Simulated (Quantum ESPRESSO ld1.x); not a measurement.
Results of a calculation; reference values are marked as such.
Species: the protactinium ion Pa4+. Configuration: [Rn] 5f1.

Code: ld1.x of Quantum ESPRESSO 7.5. Model: Dirac Kohn-Sham, PBE, spin-unpolarised, spherical densities, point nucleus; open shells fill j = l - 1/2 first.

Energy parts (eV):
total: -742859
kinetic: 906354
electron-nucleus: -1910820
Hartree: 274341
exchange-correlation: -12733

Orbitals (lengths in bohr, moments of r in powers of bohr; <r^-3> diverges for s and p1/2; r(max) is where P^2 peaks; r(90%) holds 90 % of the orbital's charge):
orbital	occ.	eigenvalue (eV)	<r>	r(90%)	<r^-3>	r(max)
1s1/2	2	-112831.561	0.01386	0.0256	-	0.008271
2s1/2	2	-21014.409	0.05744	0.0908	-	0.04933
2p1/2	2	-20252.104	0.04660	0.0788	-	0.03532
2p3/2	4	-16624.559	0.05670	0.0922	33950	0.04413
3s1/2	2	-5312.243	0.1495	0.221	-	0.1392
3p1/2	2	-4967.117	0.1406	0.213	-	0.1290
3p3/2	4	-4133.710	0.1588	0.238	8381	0.1465
3d3/2	4	-3587.307	0.1370	0.213	1489	0.1128
3d5/2	6	-3417.355	0.1424	0.220	1153	0.1174
4s1/2	2	-1371.533	0.3256	0.466	-	0.3101
4p1/2	2	-1216.802	0.3242	0.470	-	0.3062
4p3/2	4	-1000.751	0.3605	0.521	2196	0.3403
4d3/2	4	-754.341	0.3579	0.531	364.8	0.3284
4d5/2	6	-714.512	0.3688	0.546	275.1	0.3382
4f5/2	6	-391.053	0.3596	0.559	67.26	0.2887
4f7/2	8	-380.785	0.3651	0.567	63.03	0.2931
5s1/2	2	-331.150	0.6822	0.963	-	0.6471
5p1/2	2	-271.733	0.7110	1.01	-	0.6670
5p3/2	4	-221.360	0.7897	1.12	510.3	0.7386
5d3/2	4	-134.522	0.8879	1.29	69.63	0.8015
5d5/2	6	-127.050	0.9156	1.33	51.85	0.8251
5f5/2	1	-38.155	1.378	2.16	5.865	1.076
5f7/2	0	-37.305	1.404	2.21	5.407	1.096
6s1/2	2	-80.980	1.481	2.09	-	1.374
6p1/2	2	-63.323	1.633	2.32	-	1.494
6p3/2	4	-54.185	1.823	2.59	91.39	1.668
6d3/2	0	-32.625	2.356	3.40	9.144	2.094
6d5/2	0	-31.645	2.423	3.50	6.854	2.158
6f5/2	0	-15.208	4.096	5.91	0.7701	3.756
6f7/2	0	-15.094	4.131	5.96	0.7362	3.795
7s1/2	0	-29.771	3.102	4.32	-	2.961
7p1/2	0	-24.572	3.470	4.84	-	3.318
7p3/2	0	-22.355	3.764	5.24	23.22	3.623

The highest occupied level is 5f5/2 at -38.155 eV. For comparison, the ionisation energy in NIST's Atomic Spectra Database is 44.3 eV (theoretical). In exact Kohn-Sham theory the highest level is minus the ionisation energy, but local and semilocal functionals leave it too shallow, through self-interaction and a potential that decays too fast; potentials with the right tail come closer. Summed over all electrons, <r^2> = 47.42 bohr^2, which gives a Langevin (diamagnetic) susceptibility term of -37.6 x 10^-6 cm^3/mol.

Run on one thread of a shared host, so times are rough (Intel(R) Xeon(R) Processor @ 2.60GHz): 1.1 s of CPU time, 1.4 s wall, 35 iterations on 2141 mesh points.

Beside tabulated values, note that spin-unpolarised runs miss the spin-polarisation part of the exchange energy of open shells.
